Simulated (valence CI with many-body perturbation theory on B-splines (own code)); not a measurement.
## Mc99+: electric-dipole lines

Computed by configuration interaction combined with many-body perturbation theory (CI+MBPT): six valence electrons over a frozen Dirac-Fock core [Ne], a basis of 9 s, 9 p, 8 d, 6 f, 3 g, 1 h functions for each j, with the one-electron correlation potential Σ1 (screened to all orders), the two-electron term Σ2, the three-electron term Σ3, Breit, model QED; selected single and double excitations, second order for the rest, scaled by the run's own slope (own B-spline code, finite nucleus).

No measured spectrum was set against this ion. As an estimate, large intervals hold to a few tenths of a per cent, small ones and those within an open d or f shell to about a per cent. Among the levels kept, up to 1800 cm⁻¹ of a level comes from second order outside the variational space, and about a tenth of that is noise between levels of different J, which matters for small intervals. The start configuration was taken from a lighter ion of the sequence.

Lines 151 to 193 of 193 in falling wavelength, among levels below 35433 × 10³ cm⁻¹, chosen from the strongest by gf and those to the six lowest levels. Wavelengths and rates use the calculated energies. Electric multipoles are in the length gauge with retardation, E1 and E2 with the static RPA response of the core. Weak lines are less certain than strong ones. Lines between different terms over intervals too small for the method are left out, as are lines whose strength nearly cancels. The highest levels of a list are the least certain.

Levels are named by their leading jj configuration (3d3/2^4 stands for four electrons in 3d with j = 3/2), which in mixed levels can hold well under half, so a name can repeat and another be missing. Letters in brackets count levels of one name in rising energy.

```
λ vac (nm)                               Upper                           Lower   A (s⁻¹)  S (a.u.) with core polarisation  S without
    0.3252            (3s 3p1/2^2 3p3/2^3) J=2      (3s^2 3p1/2^2 3p3/2^2) J=2  6.47e+13                         5.49e-03   5.54e-03
    0.3248  (3s 3p1/2^2 3p3/2^2 3d3/2) J=1 [b]  (3s^2 3p1/2^2 3p3/2 3d3/2) J=0  6.73e+11                         3.41e-05   3.47e-05
    0.3247  (3s 3p1/2^2 3p3/2^2 3d3/2) J=1 [b]  (3s^2 3p1/2^2 3p3/2 3d3/2) J=1  2.06e+12                         1.05e-04   1.06e-04
    0.3241  (3s^2 3p1/2 3p3/2 3d3/2^2) J=2 [a]  (3s^2 3p1/2^2 3p3/2 3d3/2) J=1  1.02e+13                         8.56e-04   8.63e-04
    0.3240  (3s^2 3p1/2 3p3/2 3d3/2^2) J=2 [a]  (3s^2 3p1/2^2 3p3/2 3d3/2) J=3  1.52e+12                         1.28e-04   1.29e-04
    0.3238  (3s^2 3p1/2 3p3/2^2 3d3/2) J=1 [b]      (3s^2 3p1/2^2 3p3/2^2) J=0  1.82e+13                         9.16e-04   9.24e-04
    0.3233  (3s 3p1/2^2 3p3/2^2 3d3/2) J=1 [b]  (3s^2 3p1/2^2 3p3/2 3d3/2) J=2  6.16e+13                         3.08e-03   3.11e-03
    0.3232  (3s 3p1/2^2 3p3/2^2 3d3/2) J=1 [c]  (3s^2 3p1/2^2 3p3/2 3d3/2) J=0  1.09e+13                         5.44e-04   5.48e-04
    0.3231  (3s^2 3p1/2 3p3/2^2 3d3/2) J=1 [a]      (3s^2 3p1/2^2 3p3/2^2) J=2  2.46e+13                         1.23e-03   1.24e-03
    0.3231      (3s 3p1/2^2 3p3/2^2 3d3/2) J=0  (3s^2 3p1/2^2 3p3/2 3d3/2) J=1  6.92e+13                         1.15e-03   1.16e-03
    0.3231  (3s 3p1/2^2 3p3/2^2 3d3/2) J=1 [c]  (3s^2 3p1/2^2 3p3/2 3d3/2) J=1  6.75e+12                         3.37e-04   3.40e-04
    0.3229  (3s 3p1/2^2 3p3/2^2 3d3/2) J=3 [b]  (3s^2 3p1/2^2 3p3/2 3d3/2) J=3  5.46e+13                         6.35e-03   6.40e-03
    0.3227  (3s^2 3p1/2 3p3/2 3d3/2^2) J=2 [a]  (3s^2 3p1/2^2 3p3/2 3d3/2) J=2  1.84e+13                         1.53e-03   1.54e-03
    0.3220  (3s 3p1/2^2 3p3/2^2 3d3/2) J=2 [b]  (3s^2 3p1/2^2 3p3/2 3d3/2) J=1  1.91e+12                         1.58e-04   1.59e-04
    0.3218  (3s 3p1/2^2 3p3/2^2 3d3/2) J=2 [b]  (3s^2 3p1/2^2 3p3/2 3d3/2) J=3  6.79e+13                         5.59e-03   5.64e-03
    0.3217  (3s^2 3p1/2 3p3/2^2 3d3/2) J=2 [a]      (3s^2 3p1/2^2 3p3/2^2) J=2  5.37e+11                         4.41e-05   4.44e-05
    0.3217  (3s 3p1/2^2 3p3/2^2 3d3/2) J=3 [b]  (3s^2 3p1/2^2 3p3/2 3d3/2) J=2  2.95e+13                         3.40e-03   3.43e-03
    0.3217  (3s 3p1/2^2 3p3/2^2 3d3/2) J=1 [c]  (3s^2 3p1/2^2 3p3/2 3d3/2) J=2  1.03e+13                         5.09e-04   5.14e-04
    0.3208  (3s^2 3p1/2 3p3/2^2 3d3/2) J=3 [a]      (3s^2 3p1/2^2 3p3/2^2) J=2  2.63e+12                         3.00e-04   3.03e-04
    0.3208  (3s^2 3p1/2 3p3/2^2 3d3/2) J=1 [b]      (3s^2 3p1/2^2 3p3/2^2) J=2  2.57e+13                         1.25e-03   1.26e-03
    0.3206  (3s 3p1/2^2 3p3/2^2 3d3/2) J=2 [b]  (3s^2 3p1/2^2 3p3/2 3d3/2) J=2  9.26e+11                         7.53e-05   7.62e-05
    0.3202      (3s^2 3p1/2 3p3/2 3d3/2^2) J=3  (3s^2 3p1/2^2 3p3/2 3d3/2) J=3  3.07e+13                         3.49e-03   3.52e-03
    0.3202      (3s^2 3p1/2 3p3/2 3d3/2^2) J=4  (3s^2 3p1/2^2 3p3/2 3d3/2) J=3  7.86e+13                         1.15e-02   1.16e-02
    0.3194  (3s 3p1/2^2 3p3/2^2 3d3/2) J=1 [d]  (3s^2 3p1/2^2 3p3/2 3d3/2) J=0  1.34e+14                         6.45e-03   6.51e-03
    0.3193  (3s 3p1/2^2 3p3/2^2 3d3/2) J=1 [d]  (3s^2 3p1/2^2 3p3/2 3d3/2) J=1  1.16e+14                         5.61e-03   5.67e-03
    0.3190      (3s^2 3p1/2 3p3/2 3d3/2^2) J=3  (3s^2 3p1/2^2 3p3/2 3d3/2) J=2  1.56e+14                         1.75e-02   1.77e-02
    0.3188  (3s 3p1/2^2 3p3/2^2 3d3/2) J=2 [c]  (3s^2 3p1/2^2 3p3/2 3d3/2) J=1  1.69e+14                         1.35e-02   1.37e-02
    0.3186  (3s 3p1/2^2 3p3/2^2 3d3/2) J=2 [c]  (3s^2 3p1/2^2 3p3/2 3d3/2) J=3  2.78e+12                         2.22e-04   2.24e-04
    0.3179  (3s 3p1/2^2 3p3/2^2 3d3/2) J=1 [d]  (3s^2 3p1/2^2 3p3/2 3d3/2) J=2  3.64e+12                         1.73e-04   1.76e-04
    0.3177  (3s^2 3p1/2 3p3/2^2 3d3/2) J=2 [b]      (3s^2 3p1/2^2 3p3/2^2) J=2  1.08e+13                         8.52e-04   8.61e-04
    0.3174  (3s 3p1/2^2 3p3/2^2 3d3/2) J=2 [c]  (3s^2 3p1/2^2 3p3/2 3d3/2) J=2  1.66e+14                         1.31e-02   1.33e-02
    0.3156  (3s^2 3p1/2 3p3/2^2 3d3/2) J=1 [c]      (3s^2 3p1/2^2 3p3/2^2) J=0  3.06e+13                         1.42e-03   1.44e-03
    0.3153  (3s^2 3p1/2 3p3/2^2 3d3/2) J=3 [b]      (3s^2 3p1/2^2 3p3/2^2) J=2  2.18e+14                         2.36e-02   2.39e-02
    0.3144      (3s^2 3p1/2 3p3/2 3d3/2^2) J=1  (3s^2 3p1/2^2 3p3/2 3d3/2) J=0  1.03e+13                         4.74e-04   4.80e-04
    0.3143      (3s^2 3p1/2 3p3/2 3d3/2^2) J=1  (3s^2 3p1/2^2 3p3/2 3d3/2) J=1  1.44e+14                         6.62e-03   6.69e-03
    0.3140  (3s^2 3p1/2 3p3/2 3d3/2^2) J=2 [b]  (3s^2 3p1/2^2 3p3/2 3d3/2) J=1  8.25e+13                         6.30e-03   6.37e-03
    0.3139  (3s^2 3p1/2 3p3/2 3d3/2^2) J=2 [b]  (3s^2 3p1/2^2 3p3/2 3d3/2) J=3  1.19e+12                         9.10e-05   9.19e-05
    0.3138  (3s^2 3p1/2 3p3/2^2 3d3/2) J=2 [c]      (3s^2 3p1/2^2 3p3/2^2) J=2  3.51e+14                         2.67e-02   2.70e-02
    0.3136  (3s^2 3p1/2 3p3/2^2 3d3/2) J=1 [d]      (3s^2 3p1/2^2 3p3/2^2) J=0  2.99e+14                         1.37e-02   1.38e-02
    0.3130      (3s^2 3p1/2 3p3/2 3d3/2^2) J=1  (3s^2 3p1/2^2 3p3/2 3d3/2) J=2  1.08e+14                         4.88e-03   4.93e-03
    0.3127  (3s^2 3p1/2 3p3/2^2 3d3/2) J=1 [c]      (3s^2 3p1/2^2 3p3/2^2) J=2  2.70e+14                         1.22e-02   1.24e-02
    0.3127  (3s^2 3p1/2 3p3/2 3d3/2^2) J=2 [b]  (3s^2 3p1/2^2 3p3/2 3d3/2) J=2  2.34e+14                         1.77e-02   1.79e-02
    0.3108  (3s^2 3p1/2 3p3/2^2 3d3/2) J=1 [d]      (3s^2 3p1/2^2 3p3/2^2) J=2  2.49e+14                         1.11e-02   1.12e-02
```

Cost: the run behind this took 5.7 min of wall time on one thread of Intel Xeon at 2.3 GHz. The host was shared with other jobs.
